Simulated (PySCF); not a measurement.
**Radial density of Am⁸⁷⁺ (americium, charge +87)**

UHF, [He] 2s2 2p4, high-spin 3P determinant. All numbers are calculated (PySCF 2.14, the spin-free X2C one-electron Hamiltonian (Gaussian nucleus), in an even-tempered Gaussian basis (18 s from 75 bohr⁻², ratio 2.2; 13 p from 97 bohr⁻², ratio 2.2; 5 d from 370 bohr⁻², ratio 2.4; 5 f from 560 bohr⁻², ratio 2.4; 4 g from 840 bohr⁻², ratio 2.4)).

| r (bohr) | 4πr²ρ (e/bohr) | 4πr²(ρα − ρβ) |
| --- | --- | --- |
| 0.0116 | 116.6 | 7.4738 |
| 0.0196 | 86.93 | 20.8926 |
| 0.0330 | 109.4 | 36.7262 |
| 0.0554 | 92.24 | 28.6459 |
| 0.0932 | 17.89 | 5.5602 |
| 0.157 | 0.2966 | 0.1010 |
| 0.264 | 0.0001032 | 0.0000 |

Densities and radii are taken from the X2C orbitals without a picture-change correction, which distorts them close to the nucleus.

Spin-orbit coupling is strong in this species (close to jj coupling), so the high-spin LS determinant is a model state, not a physical level.
